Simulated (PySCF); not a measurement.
From one molecule to another.

First species: C₅H₆N₂.
SMILES with atom numbers: `[NH2:1][c:2]1[cH:3][cH:4][cH:5][n:6][cH:7]1` (hydrogens: H8, H9 on N1; H10 on C3; H11 on C4; H12 on C5; H13 on C7)

Structure used (PBE0-D3(BJ)/def2-SVP), in Å, numbered top down from 1:
```xyz
13
C5H6N2 angstrom
N      2.2057   -0.2893    0.0155
C      0.8537   -0.0353   -0.0052
C     -0.0972   -1.0388    0.2316
C     -1.4478   -0.7242    0.1479
C     -1.8236    0.5806   -0.1684
N     -0.9312    1.5424   -0.3925
C      0.3560    1.2471   -0.3139
H      2.8175    0.5098    0.1155
H      2.5136   -1.1039    0.5291
H      0.2264   -2.0552    0.4749
H     -2.2063   -1.4897    0.3289
H     -2.8810    0.8574   -0.2405
H      1.0659    2.0636   -0.5055
```

Second species: AlH2(NMe2), C₂H₈AlN.
Cartesian coordinates in Å at the PBE0-D3(BJ)/def2-SVP level; atoms count from 1:
```xyz
12
C2H8AlN angstrom
Al     0.9443    1.6041    0.0043
H      1.6601    2.0295   -1.3478
H      0.9621    2.4375    1.3556
N      0.0467    0.0608    0.0041
C     -0.6521   -0.4567    1.1546
C     -0.0529   -0.8034   -1.1460
H     -1.7342   -0.5886    0.9554
H     -0.5531    0.2237    2.0146
H     -0.2607   -1.4462    1.4642
H      0.4932   -0.3816   -2.0041
H      0.3670   -1.8088   -0.9438
H     -1.1050   -0.9530   -1.4600
```

Levels: CAM-B3LYP/def2-SVPD for dipole moment, HOMO energy, LUMO energy, HOMO–LUMO gap, static isotropic polarisability and electronic spatial extent ⟨r²⟩ about the centre of nuclear charge; TDDFT CAM-B3LYP/def2-SVPD for lowest singlet excitation; TDA CAM-B3LYP/def2-SVPD for lowest triplet excitation (Tamm–Dancoff); PBE0-D3(BJ)/def2-SVP for rotational constant A and rotational constant C. Geometries: PBE0-D3(BJ)/def2-SVP. Each structure is a single optimised conformer of the isolated species, non-relativistic unless stated. Electronic properties by PySCF.

Dipoles, sizes and rotational constants follow the conformer. The torsions of the flexible species, by atom-mapped SMILES:
- `[NH2:1][c:2]1[cH:3][cH:4][cH:5][n:6][cH:7]1`: H–N1–C2–C3 -162°, H–N1–C2–C3 -22°

| property | column X | column Y |
| --- | --- | --- |
| dipole moment | 3.35 D | 0.88 D |
| HOMO energy | -7.47 eV | -7.82 eV |
| LUMO energy | 0.42 eV | 0.18 eV |
| HOMO–LUMO gap | 7.89 eV | 8.00 eV |
| lowest singlet excitation | 4.78 eV | 5.19 eV |
| lowest triplet excitation (Tamm–Dancoff) | 3.70 eV | 4.17 eV |
| static isotropic polarisability | 73.4 au | 64.7 au |
| electronic spatial extent ⟨r²⟩ about the centre of nuclear charge | 659 bohr² | 457 bohr² |
| rotational constant A | 5.811 GHz | 8.850 GHz |
| rotational constant C | 1.834 GHz | 3.047 GHz |

Task: Which column belongs to which species?

Result: Column X is the first species and column Y the second. The first has 13 atoms and 50 electrons, the second 12 and 40.

Task: How does each property change from the first species to the second?

Result: dipole moment -2.47 D; HOMO energy -0.35 eV; LUMO energy -0.24 eV; HOMO–LUMO gap +0.11 eV; lowest singlet excitation +0.41 eV; lowest triplet excitation (Tamm–Dancoff) +0.47 eV; static isotropic polarisability -8.7 au; electronic spatial extent ⟨r²⟩ about the centre of nuclear charge -202 bohr²; rotational constant A +3.039 GHz; rotational constant C +1.213 GHz.

On the first: The polarisability is 10.87 Å³ as a volume (1 au = 0.148185 Å³), or 1.47 au for each of the 50 electrons. The dipole equals about 11.2 × 10⁻³⁰ C·m (1 D = 3.33564 × 10⁻³⁰ C·m).

On the second: No computed singlet falls in the visible range (750 to 380 nm, 1.65 to 3.26 eV); S1 lies 1.93 eV above its blue end. The dipole matches unit charges of opposite sign 0.18 Å apart (1 e·Å = 4.8032 D).

Wall times with 12 to 13 atoms in the input: PBE0-D3(BJ)/def2-SVP geometry optimisation (2 runs), 30 to 89 s each; TDDFT CAM-B3LYP/def2-SVPD (2 runs), 40 to 85 s each. They ran on one thread of AMD EPYC (where recorded). The times give a sense of scale, and aren't a controlled comparison. Some hosts were shared with other jobs, which can slow a run.
